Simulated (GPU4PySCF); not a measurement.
Zr(Cp)2(Me)2 (C₁₂H₁₆Zr), SMILES [CH3][Zr+2][CH3].[cH-]1cccc1.c1c[cH-]cc1 (of its parts, which are bonded in the computed structure), neutral, multiplicity 1.

Geometry optimised at ωB97M-D3(BJ)/def2-TZVP. The multiplicity is an assumed one; no other spin state was optimised. The isomer is the one that the SMILES or the coordinates give; other isomers of the formula were not compared. The def2 effective core potentials stand for the cores of Zr; spin–orbit coupling is left out.

Calculation: PBE/def2-TZVPD run with GPU4PySCF.

The molecule is in vacuum.

```json
{
 "total_energy": "-513.56657 hartree",
 "highest_occupied_level": "-5.66 eV",
 "lowest_empty_level": "-2.00 eV",
 "orbital_gap": "3.67 eV",
 "dipole_moment": "1.68 D",
 "quadrupole, principal values (traceless, Buckingham form, about the centre of nuclear charge)": "-4.69, 0.77, 3.92 D·Å",
 "mean_static_polarisability": "174.2 bohr³ (25.82 Å³)",
 "polarisability_principal_values": "169.9, 171.1, 181.6 bohr³"
}
```
